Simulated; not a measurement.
Molecule: H3S2, charge 1, multiplicity 1. It need not be the lowest isomer of its formula. SMILES: S[SH2+]

Atoms: S1, S2, H3, H4, H5. Bonds: S1-S2, S1-H3, S1-H5, S2-H4.

Optimised bond lengths (Å) and angles (degrees) at several levels: HF/def2-TZVP with the program; SVWN5/def2-TZVP with the program; r2SCAN/def2-TZVP with the program; PBE0/def2-TZVP with the program; wB97X-V/def2-TZVP with the program.

| coordinate | HF/def2-TZVP | SVWN5/def2-TZVP | r2SCAN/def2-TZVP | PBE0/def2-TZVP | wB97X-V/def2-TZVP |
|---|---|---|---|---|---|
| S1-S2 | 2.061 | 2.042 | 2.055 | 2.049 | 2.049 |
| S1-H3 | 1.336 | 1.374 | 1.359 | 1.356 | 1.352 |
| S2-H4 | 1.331 | 1.364 | 1.350 | 1.349 | 1.345 |
| S2-S1-H3 | 101.5 | 101.6 | 101.4 | 101.4 | 101.3 |
| H3-S1-H5 | 96.3 | 93.3 | 93.7 | 94.2 | 94.8 |
